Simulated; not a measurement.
`[SiH3]P` + `C1N[SiH2]1` → `PN1C[SiH2]1` + SiH₄ at 400 K and 1 bar (cleavage of the P–Si bond).

Isolated molecules relaxed with PBE0-D4/def2-TZVP; ΔE leaves out vibrations. CCSD(T)/CBS is the MP2 limit (def2-TZVPP, def2-QZVPP) plus CCSD(T) − MP2 in def2-TZVPP, frozen cores. This one scheme is used for every species. Each species was taken in one conformer, which may not be the lowest.

| species | CCSD(T)/CBS energy (Eh) | H − E (kJ/mol) | S (J/(mol·K)) |
| --- | --- | --- | --- |
| `[SiH3]P` | -633.00997 | 132.7 | 302.6 |
| `C1N[SiH2]1` | -384.79623 | 175.1 | 290.7 |
| `PN1C[SiH2]1` | -726.33407 | 204.6 | 349.7 |
| SiH₄ | -291.46306 | 96.9 | 218.6 |

H − E and S are ideal-gas, rigid-rotor, harmonic terms from PBE0-D4/def2-TZVP, for one conformer and one mirror image of each species. 1 Eh = 2625.50 kJ/mol, R = 8.31446 J/(mol·K).

By hand: ΔE, ΔH, ΔS and ΔG.

ΔE = (-726.33407) + (-291.46306) − (-633.00997) − (-384.79623) = 0.00907 Eh = 23.8 kJ/mol. Δ(H − E) = 204.6 + 96.9 − 132.7 − 175.1 = -6.3, so ΔH = 17.5 kJ/mol. ΔS = 349.7 + 218.6 − 302.6 − 290.7 = -25.0 J/(mol·K). ΔG = 17.5 − 400 × (-25.0)/1000 = 27.5 kJ/mol.

By hand: the equilibrium constant, and the temperature at which ΔG would vanish if ΔH and ΔS stayed fixed.

log₁₀ K = −ΔG/(RT ln 10) = -3.6. ΔH and −TΔS have one sign here, so there is no such temperature.

TΔS isn't small against ΔH here. A doubt of 5 kJ/mol in ΔE shifts log₁₀ K by 0.7 here. Other conformers and mirror images would add mixing entropy, several J/(mol·K) or more a flexible species. These are equilibria of isolated gas molecules and say nothing of rates. Largest T1 diagnostic: 0.013 (customary marks: 0.02 for closed shells, 0.045 for open ones).

Wall-clock times of runs on species here (5 to 10 atoms): PBE0-D4/def2-TZVPP single point (4 runs), 0.45 to 4.3 s each; PBE0-D4/def2-TZVP relaxation (4 runs), 2 to 45 s each; CCSD(T)/def2-TZVPP single point (4 runs), 1 s to 1.9 min each; PBE0-D4/def2-TZVP vibrational analysis (4 runs), 9 s to 3.1 min each. They ran on 2 threads of Arm Neoverse V1 (where recorded). Some hosts were shared, and the program was a development build.
